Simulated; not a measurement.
Reactions of CH7GaSn, SMILES `[CH3][GaH][SnH3]`.

Program: an electronic-structure code. Geometries: PBE0-D4/def2-TZVP. ΔE: electronic, gas phase. CCSD(T)/CBS is the MP2 limit (def2-TZVPP, def2-QZVPP) plus CCSD(T) − MP2 in def2-TZVPP, frozen cores. This one scheme is used for every species. Functionals use def2-TZVPP. def2 core potentials past Kr. For Br, Ga, Se, Sn outer-core shells are correlated without core-valence functions, which leaves a few kJ/mol of doubt a bond. Scalar relativity is left out up to krypton. One conformer a species, not always the lowest.

```csv
reaction,MP2/CBS(def2) (eV),B2PLYP (eV),HF/CBS(def2) (eV),r2SCAN-D4 (eV),CCSD(T)/CBS(def2) (eV)
`[CH3][GaH][SnH3]` + CH₃OH → `C[O][GaH][CH3]` + `[SnH4]`,-0.10,-0.20,-0.21,-0.19,-0.11
`[CH3][GaH][SnH3]` + `C#COCC` → `CC[O][SnH3]` + `C#[C][GaH][CH3]`,-0.99,-0.83,-0.90,-0.73,-0.94
`[CH3][GaH][SnH3]` + H₂ → `[GaH2][SnH3]` + CH₄,-0.22,-0.38,-0.61,-0.34,-0.29
`[CH3][GaH][SnH3]` + fluoromethane → `F[CH2][GaH][SnH3]` + CH₄,0.14,0.10,0.17,0.07,0.12
`[CH3][GaH][SnH3]` + HBr → `[Br][SnH3]` + `[CH3][GaH2]`,-0.50,-0.50,-0.76,-0.49,-0.47
`[CH3][GaH][SnH3]` + `NB(O)[SeH]` → `O[B]([SeH])[SnH3]` + `[CH3][GaH][NH2]`,0.94,1.03,1.23,1.03,0.95
`[CH3][GaH][SnH3]` + `B[SiH]([SiH3])Cl` → `B[SiH](Cl)[SnH3]` + `[CH3][GaH][SiH3]`,0.04,0.18,0.80,0.02,0.13
`[CH3][GaH][SnH3]` + `SS` → `[CH3][GaH][S]S` + `[SnH4]`,-0.48,-0.49,-0.48,-0.53,-0.46
`[CH3][GaH][SnH3]` + `[AlH2][SH]` → `[AlH2][S][SnH3]` + `[CH3][GaH2]`,-0.14,-0.07,-0.19,-0.09,-0.10
`[CH3][GaH][SnH3]` + H₂ → `[SnH4]` + `[CH3][GaH2]`,0.55,0.36,0.11,0.41,0.46
```

Largest T1 diagnostic: 0.014, for `C[O][GaH][CH3]`.

Wall-clock times of runs on species here (2 to 12 atoms): PBE0-D4/def2-TZVPP single point (25 runs), 0.05 to 7 s each; PBE0-D4/def2-TZVP vibrational analysis (24 runs), 0.15 s to 5.2 min each. They ran on 2 to 4 threads of various AMD EPYC, Arm Neoverse and Intel Xeon processors (where recorded). Some hosts were shared, and the program was a development build.
